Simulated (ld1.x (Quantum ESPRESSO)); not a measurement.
Building the TM potential for Pr (Z = 59) (LDA (PZ), scalar-relativistic).

ld1.x (Quantum ESPRESSO) 7.5 input, shortened:

```
&input
   title='Pr', zed=59., rel=1, dft='PZ', iswitch=3,
   config='[Xe] 4f2 5d1 6s1 6p0'
 /
 &inputp
   pseudotype=2, tm=.true., lloc=-1, rcloc=2.30,
   nlcc=.true., new_core_ps=.true., rcore=1.40
 /
3
5S  1  0   2.00   0.00  2.35  2.35  0.0
5P  2  1   6.00   0.00  2.00  2.00  0.0
5D  3  2   1.00   0.00  3.30  3.30  0.0
 &test
   configts(1)='5s2 5p6 5d1 6s1 6p0'
 /
```

Occupied shells without a wave of their own: 6s. They enter only through the test configuration that unscreens the potential, and ld1.x also counts them in the model core charge.

All-electron outer shells of the reference configuration (LDA (PZ), scalar-relativistic, ld1.x):

```csv
shell,level (eV),outermost node (bohr),outermost maximum (bohr)
5s,-48.36,0.73,1.33
5p,-30.09,0.79,1.51
4f,-12.50,–,0.68
6s,-8.89,1.76,3.44
5d,-8.78,0.89,2.11
6p,-5.67,2.08,4.31
```

(1) Estimate the cutoffs (Ry, on a coarse ladder) from which the occupation-weighted sum of valence levels, in a spherical-Bessel basis at the reference potential, stays within 10 and 1 mRy of its value at 400 Ry.

(2) Does the potential have ghost states?

(3) Which valence shell sets the plane-wave cutoff?

(4) Tests: 5s2 5p6 5d1 6s2 6p0; 5s2 5p6 5d1 6s0 6p0; 5s2 5p6 5d0 6s0 6p0; 5s1 5p6 5d1 6s2 6p0; 5s2 5p6 5d1 6s1.5 6p0; 5s2 5p6 5d1.5 6s1.5 6p0; 5s2 5p6 5d0 6s2 6p1. Which has the largest error in its energy relative to the reference configuration, and how large is it?

## Answers

(1) 30 Ry and 55 Ry.

(2) No extra level below or beside the all-electron valence levels (s, p, d, f tested).

(3) 5p: its level needs 40 Ry to come within 1 mRy, against 30 Ry for 5s.

(4) 5s2 5p6 5d0 6s0 6p0, with -648 meV (all-electron minus pseudo) on +31.05 eV.

ld1.x takes every shell without a wave as core, so the model core holds the 6s electrons as well and exchange and correlation see them twice. This cancels in the reference configuration, but the file is broken for other ones, and its errors say nothing about a proper core correction.

Timing: the calculation behind this took 2.7 s (wall time) on one thread (processor not recorded).
